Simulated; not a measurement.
Values are calculated unless marked as measured or tabulated.
Species: Pu1.75+. Configuration: [Rn] 5f(up 3, down 3) 7s(up 0.25, down 0) (fractional occupations, a model configuration). Code: a radial shooting solver on a logarithmic mesh with Libxc functionals. Model: scalar-relativistic Kohn-Sham, r2SCAN, spin-polarised, spherical densities, finite nucleus; meta-GGA in the generalised Kohn-Sham scheme; Fermi nuclear charge, rms radius 5.8948 fm.

X-ray form factor f0, the Fourier transform of the density (f0(0) = 92.25):

sin(theta)/lambda (1/angstrom)  f0 (electrons)
0.05                                    91.158
0.1                                     88.191
0.15                                    84.038
0.2                                     79.381
0.25                                    74.715
0.3                                     70.323
0.4                                     62.728
0.5                                     56.530
0.6                                     51.299
0.8                                     42.829
1                                       36.380
1.25                                    30.169
1.5                                     25.192
2                                       18.198

Run time: the run behind this took 0.31 s of wall time on one thread (processor not recorded).
